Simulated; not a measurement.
Results of a calculation; reference values are marked as such.
Ti3+, 19 electrons, occupied as [Ar] 3d1.

Code: a radial shooting solver on a logarithmic mesh with Libxc functionals. Model: non-relativistic Kohn-Sham, XLYP, spin-polarised, spherical densities, point nucleus; open shells are filled with parallel spins first.

Energy parts (hartree):
part                       energy
total                  -847.77985
kinetic                 847.09015
electron-nucleus      -1984.45431
Hartree                 330.87869
exchange-correlation    -41.29439

Orbitals (lengths in bohr, moments of r in powers of bohr; <r^-3> diverges for s and p1/2; r(max) is where P^2 peaks):
| orbital | occ. | eigenvalue (hartree) | r(max) | <r^-3> | <r^4> |
|---|---|---|---|---|---|
| 1s down | 1 | -179.0861 | 0.04612 | - | 0.0001117 |
| 1s up | 1 | -179.0858 | 0.04612 | - | 0.0001117 |
| 2s up | 1 | -20.77345 | 0.2713 | - | 0.02834 |
| 2s down | 1 | -20.76020 | 0.2713 | - | 0.02827 |
| 2p up | 3 | -17.56150 | 0.2204 | 258.1 | 0.02241 |
| 2p down | 3 | -17.55133 | 0.2203 | 258.3 | 0.02234 |
| 3s up | 1 | -3.47416 | 0.8696 | - | 2.099 |
| 3s down | 1 | -3.43283 | 0.8697 | - | 2.113 |
| 3p up | 3 | -2.61786 | 0.8935 | 31.28 | 2.922 |
| 3p down | 3 | -2.57749 | 0.8937 | 31.17 | 2.963 |
| 3d up | 1 | -1.29984 | 0.9173 | 2.612 | 8.167 |
| 3d down | 0 | -1.26336 | 0.9197 | 2.579 | 8.665 |

The highest occupied level is 3d up at -35.371 eV. The electron density at the nucleus is 7144 e/bohr^3. The density falls to 0.001 e/bohr^3 at r = 2.79 bohr.

Timing: the run behind this took 0.09 s of wall time on one thread (processor not recorded).
